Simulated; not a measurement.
Reactions of CH6OSi2, SMILES `[SiH3][SiH]1CO1`.

Gas-phase electronic energies from the program, PBE0-D4/def2-TZVP geometries. CCSD(T)/CBS adds triple-zeta CCSD(T) − MP2 to the extrapolated MP2 energy (def2 sets, frozen cores). This one scheme is used for every species, atoms too. Functionals use def2-TZVPP. Open shells (•) are unrestricted, without spin–orbit coupling. Spin–orbit coupling would lower the free atoms: a little for C, O, Si. Elements past krypton have def2 core potentials. Bonds to As, Ga, Ge, I, Te are less sure, by a few kJ/mol each and by 10 to 20 or more in all where they break to atoms, as the def2 sets lack core-valence functions. Scalar relativity is left out up to krypton. Each species was taken in one conformer, which may not be the lowest.

```json
{"reaction": "`[SiH3][SiH]1CO1` + arsine → `[AsH2][SiH]1CO1` + SiH₄", "B2PLYP (kcal/mol)": "-7.8", "PBE0-D4 (kcal/mol)": "-6.6", "MP2/CBS(def2) (kcal/mol)": "-9.7"}
{"reaction": "`[SiH3][SiH]1CO1` + `C[SiH](I)CF` → `I[SiH]1CO1` + `C[SiH]([SiH3])CF`", "B2PLYP (kcal/mol)": "2.5", "PBE0-D4 (kcal/mol)": "2.4", "MP2/CBS(def2) (kcal/mol)": "2.9"}
{"reaction": "`[SiH3][SiH]1CO1` + `C[N](C)[AlH][Cl]` → `[Cl][AlH][SiH]1CO1` + `CN(C)[SiH3]`", "B2PLYP (kcal/mol)": "12.4", "PBE0-D4 (kcal/mol)": "11.8", "MP2/CBS(def2) (kcal/mol)": "12.4"}
{"reaction": "`[SiH3][SiH]1CO1` + H–F → `F[SiH]1CO1` + SiH₄", "B2PLYP (kcal/mol)": "-36.1", "PBE0-D4 (kcal/mol)": "-29.7", "MP2/CBS(def2) (kcal/mol)": "-34.3"}
{"reaction": "`[SiH3][SiH]1CO1` + `[GaH2][AsH2]` → `[AsH2][SiH]1CO1` + `[SiH3][GaH2]`", "B2PLYP (kcal/mol)": "4.5", "PBE0-D4 (kcal/mol)": "4.2", "MP2/CBS(def2) (kcal/mol)": "4.3"}
{"reaction": "`[SiH3][SiH]1CO1` + `[OH][GeH2][S]S` → `SS[SiH]1CO1` + `[OH][GeH2][SiH3]`", "B2PLYP (kcal/mol)": "-4.4", "PBE0-D4 (kcal/mol)": "-4.0", "MP2/CBS(def2) (kcal/mol)": "-5.1"}
{"reaction": "`[SiH3][SiH]1CO1` + BH₃ → `B[SiH]1CO1` + SiH₄", "B2PLYP (kcal/mol)": "1.9", "PBE0-D4 (kcal/mol)": "2.2", "MP2/CBS(def2) (kcal/mol)": "3.4"}
{"reaction": "`[SiH3][SiH]1CO1` → C• + 6 H• + O• + 2 Si•", "B2PLYP (kcal/mol)": "786.6", "PBE0-D4 (kcal/mol)": "793.0", "MP2/CBS(def2) (kcal/mol)": "805.3"}
{"reaction": "`[SiH3][SiH]1CO1` + H₂Te → `[TeH][SiH]1CO1` + SiH₄", "B2PLYP (kcal/mol)": "-15.7", "PBE0-D4 (kcal/mol)": "-14.2", "MP2/CBS(def2) (kcal/mol)": "-19.5"}
{"reaction": "`[SiH3][SiH]1CO1` → `C1[SiH2]O[SiH2]1`", "B2PLYP (kcal/mol)": "-68.5", "PBE0-D4 (kcal/mol)": "-65.8", "MP2/CBS(def2) (kcal/mol)": "-73.9"}
```

Give the CCSD(T)/CBS values in the same order. (An estimate is asked.)

The calculation gave: -7.8, 2.6, 12.3, -33.3, 4.2, -4.6, 2.7, 798.7, -16.3, -70.1 kcal/mol.

Largest T1 diagnostic: 0.018, for `B[SiH]1CO1`.

Wall times of runs on species here (2 to 14 atoms): PBE0-D4/def2-TZVPP single point (22 runs), 0.15 to 5.5 s each on 2 to 4 threads; PBE0-D4/def2-TZVP relaxation (22 runs), 0.76 to 59 s each on 2 to 4 threads, plus one NVIDIA H100 GPU for one of the runs; CCSD(T)/def2-TZVPP single point (22 runs), 0.25 s to 3.3 min each on 2 to 4 threads, plus one NVIDIA H100 GPU for one of the runs; PBE0-D4/def2-TZVP vibrational analysis (18 runs), 1.2 s to 2.9 min each on 2 to 4 threads. They ran on various AMD EPYC, Arm Neoverse and Intel Xeon processors (where recorded). Some hosts and some GPUs were shared with other jobs. The program was a development build.
